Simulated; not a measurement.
`C=[CH][AlH][SiH2]Cl` + `N[SiH2]F` → `F[SiH2]N[SiH2]Cl` + `C=[CH][AlH2]`  (cleavage of the Si–Al bond)

Gas-phase electronic energies from the program, PBE0-D4/def2-TZVP geometries. CCSD(T)/CBS adds triple-zeta CCSD(T) − MP2 to the extrapolated MP2 energy (def2 sets, frozen cores). Functionals use def2-TZVPP. One conformer a species, not always the lowest.

```json
{"level": "PBE-D4", "ΔE (kJ/mol)": "-42.7", "difference from CCSD(T)/CBS": "19.7"}
{"level": "B2PLYP", "ΔE (kJ/mol)": "-64.4", "difference from CCSD(T)/CBS": "-2.0"}
{"level": "PBE", "ΔE (kJ/mol)": "-41.4", "difference from CCSD(T)/CBS": "21.0"}
{"level": "r2SCAN", "ΔE (kJ/mol)": "-57.9", "difference from CCSD(T)/CBS": "4.5"}
{"level": "HF/def2-TZVPP", "ΔE (kJ/mol)": "-75.9", "difference from CCSD(T)/CBS": "-13.5"}
{"level": "MP2/def2-TZVPP", "ΔE (kJ/mol)": "-71.5", "difference from CCSD(T)/CBS": "-9.1"}
{"level": "SCS-MP2/def2-TZVPP", "ΔE (kJ/mol)": "-72.4", "difference from CCSD(T)/CBS": "-10.0"}
{"level": "CCSD(T)/def2-TZVPP", "ΔE (kJ/mol)": "-63.2", "difference from CCSD(T)/CBS": "-0.8"}
{"level": "MP2/def2-QZVPP", "ΔE (kJ/mol)": "-71.6", "difference from CCSD(T)/CBS": "-9.2"}
{"level": "HF/CBS(def2)", "ΔE (kJ/mol)": "-77.8", "difference from CCSD(T)/CBS": "-15.4"}
{"level": "CCSD(T)/CBS", "ΔE (kJ/mol)": "-62.4", "difference from CCSD(T)/CBS": "0"}
```

Largest T1 diagnostic among the species: 0.011.

From PBE to PBE0 (25 % exact exchange), in def2-TZVPP and without D4, ΔE moves by −6.5 kJ/mol. In def2-TZVPP, CCSD(T) changes the Hartree–Fock value by +12.6 kJ/mol (the triples alone add +1.4 kJ/mol) and MP2 changes it by +4.4 kJ/mol.

CCSD(T)/CBS has its own doubt, a few kJ/mol and more with outer-core shells, so smaller differences from it don't rank the levels.

Wall times of runs on species here (7 to 11 atoms): PBE-D4/def2-TZVPP single point (4 runs), 1.7 to 3.2 s each; PBE0-D4/def2-TZVPP single point (4 runs), 1.8 to 3.9 s each; MP2/def2-QZVPP single point (4 runs), 8.5 to 26 s each; PBE0-D4/def2-TZVP relaxation (4 runs), 12 s to 1.9 min each; CCSD(T)/def2-TZVPP single point (4 runs), 21 s to 2.6 min each; PBE0-D4/def2-TZVP vibrational analysis (3 runs), 43 s to 1.9 min each. They ran on 2 to 4 threads of Arm Neoverse V1 (where recorded). Some hosts were shared, and the program was a development build.
